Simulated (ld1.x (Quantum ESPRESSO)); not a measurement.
# What the settings do to the TM potential of U

Base potential:

```json
{
 "Element": "U (Z = 92)",
 "Generator": "ld1.x (Quantum ESPRESSO) 7.5",
 "Type": "norm-conserving Troullier–Martins (Kleinman–Bylander form)",
 "Functional": "PBE",
 "Relativity": "scalar-relativistic",
 "Frozen core": "[Xe] 4f14 5d10 6s2",
 "Valence charge": "12",
 "Reference configuration": "5f3 6p6 6d1.5 7s1.5 7p0",
 "Partial waves": "6p (bound): rc 1.65 bohr; 6d (bound): rc 3.25 bohr; 5f (bound): rc 1.40 bohr; 7s (bound): rc 2.60 bohr",
 "Local potential": "the s channel",
 "Core correction": "none"
}
```

All-electron outer shells of the reference configuration (PBE, scalar-relativistic, ld1.x):

```
shell  level (eV)  outermost node (bohr)  outermost maximum (bohr)
   5d      -98.55                   0.43                      0.80
   6s      -47.41                   0.78                      1.35
   6p      -22.83                   0.89                      1.61
   7s       -4.06                   1.75                      3.50
   5f       -2.92                   0.44                      1.05
   6d       -2.08                   1.07                      2.44
   7p       -1.08                   2.23                      5.09
```

Cutoffs, loose and tight: the cutoffs (Ry, on a coarse ladder) from which the occupation-weighted sum of valence levels, in a spherical-Bessel basis at the reference potential, stays within 10 and 1 mRy of its value at 400 Ry. They do not see the model core or the augmentation charge, which bear on the density cutoff. Test errors are all-electron minus pseudo excitation energies from the reference, over the configurations 5f3 6p6 6d1 7s2 7p0; 5f3 6p6 6d1 7s1 7p0; 5f3 6p6 6d1 7s0 7p0; 5f3 6p6 6d1 7s1.5 7p0; 5f2 6p6 6d1 7s2 7p0; 5f2 6p6 6d0 7s0 7p0; 5f4 6p6 6d0 7s2 7p0. A dash means not determined; rows that change the core or the reference have their own tests.

Cutoffs are not given where the Bessel-basis levels miss the radial ones by over 6 mRy, ghosts where they miss by over 20 mRy; a channel whose overlap is not positive is not tested.

```csv
change,outcome,"cutoff, loose","cutoff, tight",bound ghosts,largest test error (meV)
base,generated,110 Ry,140 Ry,none,+515
wave 6d (bound): rc 3.25 bohr becomes 6d (bound): rc 3.14 bohr,generated,110 Ry,140 Ry,none,+515
fully relativistic,generated,–,–,not determined,+493
wave 5f (bound): rc 1.40 bohr becomes 5f (bound): rc 1.86 bohr,generated,80 Ry,100 Ry,none,+586
core correction a·sin(br)/r model core inside 1.42 bohr,generated,110 Ry,140 Ry,none,-577
"type PAW; waves now 7s (bound): rcut 2.25, rcutus 2.60 bohr; 7s channel at 0.25 Ry: rcut 2.25, rcutus 2.60 bohr; 6p (bound): rc 1.65 bohr; 7p (bound): rc 1.65 bohr; 6d (bound): rcut 2.85, rcutus 3.25 bohr; 6d channel at 0.6 Ry: rcut 2.85, rcutus 3.25 bohr; 5f (bound): rcut 1.20, rcutus 1.40 bohr; 5f channel at 1.25 Ry: rcut 1.20, rcutus 1.40 bohr; local potential all-electron potential smoothed inside 1.05 bohr (lloc = -1); core correction a·sin(br)/r model core, default radius (ld1.x builds one for every PAW set, though the input has nlcc=.false.); augmentation PSQ, inside the norm-conserving radii",failed: invmat: error in DGETRF,–,–,–,–
```

Question: What comes out with this change to the base: core [Xe] 4f14 5d10, valence charge 14; reference 5f3 6s2 6p6 6d1 7s2 7p0; waves now 6s (bound): rc 1.75 bohr; 6p (bound): rc 1.70 bohr; 6d (bound): rc 4.20 bohr; 5f (bound): rc 1.65 bohr; local potential all-electron potential smoothed inside 1.75 bohr (lloc = -1)?

Answer: outcome: failed: run_pseudo: Errors in PS-KS equation. Cause: the pseudo-atom solver did not find the valence states with the expected number of nodes, which is the usual sign of a ghost state.

Question: What comes out with this change to the base: all radii scaled by about 1.27 (s 3.30, p 2.10, d 4.12, f 1.78 bohr)?

Answer: outcome: generated; cutoff, loose: 90 Ry; cutoff, tight: 100 Ry; bound ghosts: none; largest test error (meV): -272.

Cost: 8 timed runs behind this (2 unconverged or failed) lasted 0.96 to 8.3 s of wall time each (median 5.5 s), on one thread (processor not recorded).
